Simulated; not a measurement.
Total energies of CH8BNSi, SMILES `BN(C)[SiH3]`.

```xyz
12

B     0.814   -0.866   -1.133
N     0.184   -0.073   -0.173
C     0.765    1.182    0.291
Si   -1.347   -0.516    0.551
H     0.295   -1.888   -1.480
H     1.863   -0.509   -1.592
H     1.710    1.362   -0.220
H     0.095    2.024    0.090
H     0.953    1.155    1.369
H    -1.182   -0.625    2.026
H    -1.804   -1.802   -0.018
H    -2.345    0.557    0.289
```

Charge 0, multiplicity 1. All single points use the PBE0-D4/def2-TZVP geometry. Basis def2-TZVPP.

RPA on PBE orbitals: Hartree–Fock energy of these orbitals -410.64247 Eh, correlation -1.10195 Eh (frozen core).

| functional | kind | energy without D4 (Eh) | D4 term (kJ/mol) |
| --- | --- | --- | --- |
| LDA (SPW92) | LDA | -409.77768 | – |
| PBE | GGA | -411.76771 | -22.4 |
| revPBE | GGA | -411.99552 | -72.3 |
| BLYP | GGA | -412.03204 | -49.9 |
| r2SCAN | meta-GGA | -411.99528 | -5.5 |
| B97M-V | meta-GGA with VV10 | -412.02832 | – |
| PBE0 | global hybrid, 25 % exact exchange | -411.82132 | -18.8 |
| B3LYP | global hybrid, 20 % | -412.13927 | -36.0 |
| r2SCANh | meta-GGA hybrid, 10 % | -411.98996 | -5.8 |
| r2SCAN0 | meta-GGA hybrid, 25 % | -411.98286 | -6.4 |
| HSE06 (plane-wave form) | screened hybrid | -411.80679 | -17.4 |
| BHLYP | global hybrid, 50 % | -412.03448 | -26.5 |
| CAM-B3LYP | range-separated hybrid | -412.04309 | -18.9 |
| LC-ωPBE | long-range corrected hybrid | -411.93255 | – |
| ωB97X-V | range-separated hybrid GGA with VV10 | -412.02335 | – |
| ωB97M-V | range-separated hybrid meta-GGA with VV10 | -412.00842 | – |
| B2PLYP | double hybrid | -411.86891 | – |
| PBE-QIDH | double hybrid | -411.72316 | – |

B3LYP takes the VWN-RPA correlation (the form of Gaussian; ORCA's B3LYP/G). HSE06 is the plane-wave form, built on full-range PBE exchange. The double hybrids freeze the cores in their second-order part.

LC-ωPBE has ω = 0.4 bohr⁻¹.

Wall-clock times of runs on this molecule (12 atoms): PBE0-D4/def2-TZVPP single point, 4.9 s; wB97X-V/def2-TZVPP single point, 14 s; B97M-V/def2-TZVPP single point, 18 s; wB97M-V/def2-TZVPP single point, 21 s; PBE0-D4/def2-TZVP relaxation, 52 s; PBE0-D4/def2-TZVP vibrational analysis, 3.8 min. They ran on 2 threads (processor not recorded). The program was a development build.
